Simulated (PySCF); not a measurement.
The aim was a calculation of trimethyl amine (C3H9N), singlet, at a GFN2-xTB geometry with MP2/STO-3G run with PySCF.

PySCF was given this input:
```python
from pyscf import gto, scf, mp

mol = gto.M(
    atom='''
N    -0.002618    0.000139    0.374017
C    -0.001522    1.379708   -0.063000
C     1.196270   -0.688189   -0.053850
C    -1.193436   -0.691589   -0.070576
H     0.006020    1.479589   -1.160829
H     0.879371    1.880142    0.336681
H    -0.889343    1.877626    0.324302
H     1.290874   -0.738616   -1.151014
H     1.184940   -1.703467    0.340147
H     2.067122   -0.170420    0.345754
H    -1.272530   -0.742262   -1.168955
H    -2.071266   -0.176308    0.316790
H    -1.184734   -1.706838    0.323562
''',
    basis='sto-3g',
    charge=0,
    spin=0,
    verbose=4,
)

mf = scf.RHF(mol)
mf.max_cycle = 2
mf.kernel()

pt = mp.MP2(mf)
pt.kernel()
print('E(MP2) = %.10f' % pt.e_tot)
mf.analyze()
```

Output, abridged:

```
 ** Mulliken pop  **
pop of  0 N 1s            1.99986
pop of  0 N 2s            1.36558
pop of  0 N 2px           1.02921
pop of  0 N 2py           1.02917
pop of  0 N 2pz           1.70877
pop of  1 C 1s            1.99981
pop of  1 C 2s            1.03958
pop of  1 C 2px           1.05338
pop of  1 C 2py           0.93318
pop of  1 C 2pz           1.02375
pop of  2 C 1s            1.99981
pop of  2 C 2s            1.03958
pop of  2 C 2px           0.96257
pop of  2 C 2py           1.02346
pop of  2 C 2pz           1.02429
pop of  3 C 1s            1.99981
pop of  3 C 2s            1.03958
pop of  3 C 2px           0.96385
pop of  3 C 2py           1.02316
pop of  3 C 2pz           1.02330
pop of  4 H 1s            0.98288
pop of  5 H 1s            0.96161
pop of  6 H 1s            0.96161
pop of  7 H 1s            0.98288
pop of  8 H 1s            0.96161
pop of  9 H 1s            0.96161
pop of  10 H 1s           0.98288
pop of  11 H 1s           0.96161
pop of  12 H 1s           0.96161
 ** Mulliken atomic charges  **
charge of    0N =     -0.13260
charge of    1C =     -0.04970
charge of    2C =     -0.04970
charge of    3C =     -0.04970
charge of    4H =      0.01712
charge of    5H =      0.03839
charge of    6H =      0.03839
charge of    7H =      0.01712
charge of    8H =      0.03839
charge of    9H =      0.03839
charge of   10H =      0.01712
charge of   11H =      0.03839
charge of   12H =      0.03839
Dipole moment(X, Y, Z, Debye):  0.00619, -0.00033, -0.88483
```

Task: Find the mistake and give the fix.

Result: The correlated step ran on an unconverged SCF. The run doesn't converge: `SCF not converged.`. Mend: converge the SCF first.
```diff
 mf = scf.RHF(mol)
-mf.max_cycle = 2
 mf.kernel()
```
The mended run converges to -171.39147 Eh.
